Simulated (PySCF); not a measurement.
Compound: C7H5F2N.
SMILES: `C#C[C@H]1[C@@H]([C@H]1C#N)C(F)F`

The closed-shell SCF was solved with PySCF and density fitting under several settings on one GFN2-xTB geometry (grid level 2 and gas phase unless stated).

| settings | basis functions | SCF cycles | E (Eh) | HOMO (eV) | LUMO (eV) | dipole (D) |
| --- | --- | --- | --- | --- | --- | --- |
| PBE0/pcSseg-1 | 195 | 16 | -523.4487 | -8.16 | -0.14 | 3.82 |
| CAM-B3LYP/def2-SVPD | 246 | 14 | -523.4914 | -9.54 | 0.82 | 3.88 |
| HCTH407/6-31G* | 150 | 16 | -523.9510 | -6.69 | -0.83 | 3.63 |
| LC-wPBE/pcSseg-1, damping 0.2 at the start, DIIS from the seventh cycle | 195 | 16 | -523.6902 | -10.90 | 2.18 | 3.84 |
| BP86/6-31++G** | 210 | 17 | -524.0767 | -6.99 | -1.27 | 3.82 |
| LDA/def2-SVPD | 246 | 17 | -519.5561 | -7.20 | -1.50 | 3.84 |
| LC-wPBE/pcSseg-1, grid level 1 | 195 | 11 | -523.6903 | -10.90 | 2.18 | 3.84 |
| revPBE/pcseg-1, IEF-PCM chloroform | 165 | 16 | -523.8285 | -6.74 | -0.96 | 4.51 |
| PBE0/6-31G, IEF-PCM acetonitrile, start guess vsap | 100 | 13 | -523.3688 | -7.79 | 0.29 | 4.89 |

Task: Estimate the row for these settings: revPBE/cc-pVDZ, level shift 0.3 Eh, fitting basis def2-qzvpp-jkfit.

Result: 
| settings | basis functions | SCF cycles | E (Eh) | HOMO (eV) | LUMO (eV) | dipole (D) |
| --- | --- | --- | --- | --- | --- | --- |
| revPBE/cc-pVDZ, level shift 0.3 Eh, fitting basis def2-qzvpp-jkfit | 165 | 13 | -523.9444 | -6.62 | -0.78 | 3.50 |

Task: Over all rows, what range does the HOMO–LUMO gap span?

Result: From 5.70 eV to 13.08 eV.

Task: And the dipole moment?

Result: From 3.50 D (revPBE/cc-pVDZ, level shift 0.3 Eh, fitting basis def2-qzvpp-jkfit) to 4.89 D (PBE0/6-31G, IEF-PCM acetonitrile, start guess vsap); the largest is 1.40 times the smallest, and the median is 3.84 D.

Cycle counts include a coarse-grid stage where the run had one. All basis functions are spherical, in the Pople sets too. One conformer (not necessarily the lowest) at the GFN2-xTB geometry, without vibrations or thermal averaging.

Shape of the structure used: `[CH:1]#[C:2][C@@H:3]1[C@H:4]([C:5]#[N:6])[C@H:7]1[CH:8]([F:9])[F:10]`: C4–C7–C8–F9 37°.

Time and hardware: 10 timed runs behind this (inputs of 15 atoms) needed 31 s to 3.5 min of wall time each (median 79 s), on one thread of Intel Xeon at 2.5 GHz (where recorded). Of these: HCTH407/6-31G* indirect spin-spin coupling, 52 s; revPBE/pcseg-1 NMR shielding, 62 s; LDA/def2-SVPD indirect spin-spin coupling, 65 s; LC-wPBE/pcSseg-1 NMR shielding (2 runs), 94 to 98 s each; BP86/6-31++G** NMR shielding, 2.6 min; TDDFT CAM-B3LYP/def2-SVPD, 3.5 min. This isn't a like-for-like benchmark. Some hosts were shared with other jobs.
